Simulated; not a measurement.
Basis sets compared for C₄₈H₄₆, a nanocrystal cut from hexagonal diamond. Total charge 0; singlet. Geometry PBE-D4/def2-SVP. The program on 11 threads of AMD EPYC 7R13 on a shared host and a whole NVIDIA H100 80GB HBM3; times are rough, and most runs start from earlier orbitals.

```xyz
94

C    -0.229    0.255   -3.651
C    -1.637    0.784   -3.950
C    -0.280   -1.148   -2.954
C    -1.730   -1.641   -2.752
C    -0.362   -3.542   -1.743
C    -1.779   -3.043   -2.051
C    -2.414    0.844   -2.629
C    -2.466   -0.560   -1.932
C    -2.542   -2.955   -0.724
C     1.926    0.788   -2.426
C     0.494    1.242   -2.725
C     1.879   -0.611   -1.729
C     0.417   -1.096   -1.573
C     1.780   -3.009   -0.518
C     0.366   -2.518   -0.861
C    -0.287    1.368   -1.400
C    -1.727    1.840   -1.686
C    -0.339   -0.050   -0.696
C    -1.826   -0.491   -0.523
C    -0.420   -2.357    0.459
C    -1.875   -1.914    0.188
C    -2.486    1.976   -0.362
C    -2.538    0.579    0.338
C    -2.607   -1.828    1.534
C     2.607    1.828   -1.534
C     2.538   -0.579   -0.338
C     2.486   -1.976    0.362
C     1.875    1.914   -0.188
C     0.420    2.357   -0.459
C     1.826    0.491    0.523
C     0.339    0.050    0.696
C     1.727   -1.840    1.686
C     0.287   -1.368    1.400
C    -0.366    2.518    0.861
C    -1.780    3.009    0.518
C    -0.417    1.096    1.573
C    -1.879    0.611    1.729
C    -0.494   -1.242    2.725
C    -1.926   -0.788    2.426
C     2.542    2.955    0.724
C     2.466    0.560    1.932
C     2.414   -0.844    2.629
C     1.779    3.043    2.051
C     0.362    3.542    1.743
C     1.730    1.641    2.752
C     0.280    1.148    2.954
C     1.637   -0.784    3.950
C     0.229   -0.255    3.651
H     0.349    0.173   -4.596
H    -2.156    0.150   -4.695
H    -1.571    1.800   -4.395
H     0.268   -1.870   -3.592
H    -2.218   -1.736   -3.742
H     0.213   -3.733   -2.673
H    -0.412   -4.515   -1.207
H    -2.288   -3.765   -2.721
H    -3.449    1.196   -2.819
H    -3.530   -0.847   -1.815
H    -3.610   -2.703   -0.884
H    -2.532   -3.943   -0.215
H     2.477    0.702   -3.386
H     0.522    2.244   -3.210
H     2.418   -1.337   -2.370
H     2.355   -3.216   -1.444
H     1.705   -3.978    0.022
H    -1.677    2.836   -2.181
H    -0.452   -3.352    0.964
H    -3.520    2.317   -0.580
H    -3.601    0.284    0.446
H    -3.680   -1.590    1.380
H    -2.579   -2.824    2.026
H     2.579    2.824   -2.026
H     3.680    1.590   -1.380
H     3.601   -0.284   -0.446
H     3.520   -2.317    0.580
H     0.452    3.352   -0.964
H     1.677   -2.836    2.181
H    -1.705    3.978   -0.022
H    -2.355    3.216    1.444
H    -2.418    1.337    2.370
H    -0.522   -2.244    3.210
H    -2.477   -0.702    3.386
H     2.532    3.943    0.215
H     3.610    2.703    0.884
H     3.530    0.847    1.815
H     3.449   -1.196    2.819
H     2.288    3.765    2.721
H     0.412    4.515    1.207
H    -0.213    3.733    2.673
H     2.218    1.736    3.742
H    -0.268    1.870    3.592
H     1.571   -1.800    4.395
H     2.156   -0.150    4.695
H    -0.349   -0.173    4.596
```

Single mean-field runs in def2-SVP, def2-TZVP are fitted with def2-universal-jkfit.

Binding counts from free atoms (C triplet, H doublet) in the same basis, without a counterpoise term.

| level | functions | energy (Eh) | HOMO (eV) | LUMO (eV) | binding per atom (eV) | wall time |
| --- | --- | --- | --- | --- | --- | --- |
| PBE-D4/def2-SVP | 902 | -1853.5084 | -4.87 | 0.22 | 5.36 | 9.5 s |
| PBE0-D4/def2-SVP | 902 | -1853.8133 | -6.00 | 1.08 | 5.29 | 11 s |

Question: Estimate the rows for PBE-D4/def2-TZVP (with forces), PBE0-D4/def2-TZVP.

Answer: 
```csv
level,functions,energy (Eh),HOMO (eV),LUMO (eV),binding per atom (eV),wall time
PBE-D4/def2-TZVP (with forces),1764,-1855.3476,-4.85,-0.23,5.26,21 s
PBE0-D4/def2-TZVP,1764,-1855.6332,-5.95,0.56,5.19,18 s
```
